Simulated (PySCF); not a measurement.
AuCl3(PMe2H), C2H7AuCl3P (singlet state).
SMILES: `C[PH](C)->[Au]([Cl])([Cl])[Cl]`

Theory: PBE0-D3(BJ)/def2-SVP geometry optimisation, gas phase, def2 core potentials past Kr in PySCF 2.14.0.

Masses are those of the commonest isotopes; rigid-rotor values at the optimised geometry. 

Give the principal moments of inertia and the rotational constants in GHz.

Ia = 447.43, Ib = 708.15, Ic = 1011.68 u·Å²; 505379 MHz·u·Å²/I gives 1130, 713.7 and 499.5 MHz, that is A = 1.1295, B = 0.7137, C = 0.4995 GHz.

What kind of rotor is it?

An asymmetric top: κ = (2 × 713.7 − 1130 − 499.5)/(1130 − 499.5) = -0.32.

Is it planar, by Δ = Ic − Ia − Ib?

Not planar: Δ = Ic − Ia − Ib = -143.90 u·Å². For a rigid frame Δ = −2 Σ m c², so Σ m c² = 71.95 u·Å² lies off the ab plane: 19.97 from hydrogen and 51.98 from heavier atoms. The atom farthest from that plane is 2.37 Å away.

Give the other two planar moments, Paa and Pbb, and the rms extents of the mass along the axes.

Paa = Σ m a² = (Ib + Ic − Ia)/2 = 636.20 and Pbb = Σ m b² = (Ia + Ic − Ib)/2 = 375.48 u·Å². With the mass M = 363.90 u, the rms extents √(P/M) along a, b and c are 1.32, 1.02, 0.44 Å.

Give the coordinates in the principal-axis frame, origin at the centre of mass.

The sense of each axis is arbitrary; atoms in the order of the calculation.
| atom | mass (u) | a (Å) | b (Å) | c (Å) |
| --- | --- | --- | --- | --- |
| Au1 | 196.967 | 0.266 | -0.004 | 0.002 |
| Cl2 | 34.969 | 0.907 | 2.212 | 0.005 |
| Cl3 | 34.969 | 2.453 | -0.758 | -0.005 |
| Cl4 | 34.969 | -0.626 | -2.158 | -0.012 |
| P5 | 30.974 | -1.940 | 0.672 | 0.009 |
| C6 | 12.000 | -2.817 | 0.141 | -1.482 |
| C7 | 12.000 | -2.838 | 0.072 | 1.461 |
| H8 | 1.008 | -2.034 | 2.081 | 0.041 |
| H9 | 1.008 | -2.311 | 0.562 | -2.363 |
| H10 | 1.008 | -3.865 | 0.473 | -1.459 |
| H11 | 1.008 | -2.754 | -0.956 | -1.524 |
| H12 | 1.008 | -2.775 | -1.026 | 1.452 |
| H13 | 1.008 | -2.347 | 0.450 | 2.368 |
| H14 | 1.008 | -3.886 | 0.404 | 1.437 |

Which types of transition are allowed, and where do some lines up to J = 2 fall?

The dipole components are |μa| = 9.33 D, |μb| = 2.11 D, |μc| = 0.01 D. Intensities carry the squares of the components, which stand as 1.00 : 0.05 : 0.00 (a : b : c). Some lines, for components of 0.1 D or more:

```
type  branch         J(Ka,Kc)   MHz  lower level (cm⁻¹)
   b       Q  1(1,0) ← 1(0,1)   630               0.040
   a       Q  2(1,1) ← 2(1,2)   642               0.128
   b       Q  2(1,1) ← 2(0,2)   908               0.119
   a       R  1(0,1) ← 0(0,0)  1213               0.000
   b       Q  2(2,0) ← 2(1,1)  1311               0.150
   b       R  1(1,1) ← 0(0,0)  1629               0.000
   b       Q  2(2,1) ← 2(1,2)  1890               0.128
   b       R  2(0,2) ← 1(1,1)  1947               0.054
   a       R  2(1,2) ← 1(1,1)  2212               0.054
   a       R  2(0,2) ← 1(0,1)  2363               0.040
   b       R  2(1,2) ← 1(0,1)  2628               0.040
   a       R  2(1,1) ← 1(1,0)  2641               0.061
   b       R  2(2,1) ← 1(1,0)  3888               0.061
   b       R  2(2,0) ← 1(1,1)  4166               0.054
```

PBE0-D3(BJ)/def2-SVP frequencies: not computed here. Zero-point vibration and centrifugal distortion are left out. A rigid rotor knows nothing of internal rotation, which can split or shift real lines. Quadrupole hyperfine structure (35Cl) is left out.

The PBE0-D3(BJ)/def2-SVP geometry optimisation behind this (14 atoms in its input) took 3.4 min (wall time) on one thread of Arm Neoverse N1, with a peak memory of 0.71 GiB. The host was shared with other jobs, which can slow a run.
